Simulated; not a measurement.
U43+, 49 electrons, occupied as [Kr] 4d10 4f3.

Calculated with a radial shooting solver on a logarithmic mesh with Libxc functionals: Dirac Kohn-Sham, BLYP, spin-unpolarised, spherical densities, point nucleus; open shells fill j = l - 1/2 first.

Energy parts (eV):
total: -733278.44
kinetic: 906552.89
electron-nucleus: -1803945.39
Hartree: 175119.98
exchange-correlation: -11005.92

Orbitals (lengths in bohr, moments of r in powers of bohr; <r^-3> diverges for s and p1/2):
orbital  occ.  eigenvalue (eV)  <r^-3>       <r^4>  <1/r>      <r>  small-component weight
1s1/2       2        -117689.4       -   1.953e-07  123.1  0.01364                1.28e-01
2s1/2       2        -23474.81       -  0.00002651  31.09  0.05648                3.01e-02
2p1/2       2        -22696.90       -  0.00001519  30.97  0.04575                3.02e-02
2p3/2       4        -18865.57   35340  0.00002869  22.79  0.05599                2.55e-02
3s1/2       2        -7277.580       -   0.0009213  11.37   0.1464                1.04e-02
3p1/2       2        -6928.986       -   0.0007807  11.25   0.1375                1.04e-02
3p3/2       4        -6035.619    8897    0.001226  9.098   0.1555                9.02e-03
3d3/2       4        -5491.169    1578   0.0007713  8.984   0.1341                8.88e-03
3d5/2       6        -5309.750    1216   0.0008768  8.551   0.1393                8.54e-03
4s1/2       2        -3048.036       -     0.01541  5.155   0.3046                4.22e-03
4p1/2       2        -2891.817       -     0.01520  5.058   0.3010                4.13e-03
4p3/2       4        -2623.731    2749     0.02171  4.325   0.3304                3.67e-03
4d3/2       4        -2380.069   477.4     0.02039  4.189   0.3199                3.50e-03
4d5/2       6        -2327.104   361.6     0.02236  4.041   0.3281                3.39e-03
4f5/2       3        -2027.172   96.79     0.01689  3.846   0.3009                3.09e-03
4f7/2       0        -2011.454   91.20     0.01757  3.792   0.3044                3.05e-03

The highest occupied level is 4f5/2 at -2027.2 eV. The density falls to 0.001 e/bohr^3 at r = 0.95 bohr.

The run behind this took 0.11 s of wall time on one thread (processor not recorded).
